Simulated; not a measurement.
Abridged output of a molecular run:

```
Functional definition: HF
851 factors; integrals over basis functions are off by at most 9.9e-4 eV
mean field evaluation 1: about -10647.0692 eV, gradient 3.9e1 eV
mean field evaluation 2: about -10647.0749 eV, gradient 3.9e1 eV
mean field evaluation 4: about -10650.7087 eV, gradient 3.2e0 eV
mean field evaluation 8: about -10650.7548 eV, gradient 1.9e-1 eV
mean field evaluation 16: about -10650.7422 eV, gradient 1.3e0 eV
mean field -10650.75499264 eV, -391.4080266383 hartree, gradient 1.3e-6 eV, S^2 0.000000; 0 other end points of the search recorded, 0 dependent functions left out; unrestricted orbitals would lower it
8 core orbitals not correlated: weight in the atoms' cores, before any rotation towards them, 1.000 or more for the frozen orbitals, at most 0.000 for the correlated occupied ones
reference -10650.75499264 eV, -391.4080266383 hartree; 11, 11 occupied and 66, 66 virtual orbitals, 851 factors
second order -14.36907050 eV of doubles, -0.00000000 eV of singles
cycle   1  -14.89354754 eV  change   -5.2e-1 eV  update   9.2e-2
cycle   2  -15.33152691 eV  change   -4.4e-1 eV  update   3.0e-2
cycle   3  -15.43512973 eV  change   -1.0e-1 eV  update   1.5e-2
cycle   4  -15.43145572 eV  change    3.7e-3 eV  update   4.4e-3
cycle   5  -15.43152567 eV  change   -7.0e-5 eV  update   2.3e-3
cycle   6  -15.43175367 eV  change   -2.3e-4 eV  update   7.2e-4
cycle   7  -15.43142062 eV  change    3.3e-4 eV  update   3.3e-4
cycle   8  -15.43138448 eV  change    3.6e-5 eV  update   1.1e-4
cycle   9  -15.43138496 eV  change   -4.8e-7 eV  update   3.7e-5
cycle  10  -15.43137012 eV  change    1.5e-5 eV  update   1.4e-5
perturbative correction -0.48151193 eV, -0.0176952370 hartree
Total energy: -10666.66787468 eV, -391.9928142674 hartree
```

Its atoms:

```xyz
9

N     1.8383    1.3707   -0.2863
C     1.1917    0.3876    0.2095
Al   -0.6592    0.1923   -0.4495
N    -1.6317   -1.1358    0.1975
H     2.7919    1.4345    0.0838
H     1.6693   -0.2784    0.9494
H    -1.2924    1.1657   -1.5172
H    -2.5848   -1.3270   -0.0669
H    -1.3230   -1.8096    0.8796
```

Task: Which basis set was used?
A. def2-SVPD
B. def2-SVP
C. cc-pV(Q+d)Z
D. def2-QZVPP

Result: B. It gives 85 functions.

Task: Write the keys of the input that set method, charge and spin (a neutral closed shell needs none for the last two).

Result: 
```yaml
correlation: {method: ccsd_t}
```

Wall-clock time of a run on this molecule (9 atoms): CCSD(T)/def2-SVP single point, 2.1 s. It ran on 2 threads of Arm Neoverse V2. The host was shared with other jobs. The program was a development build.
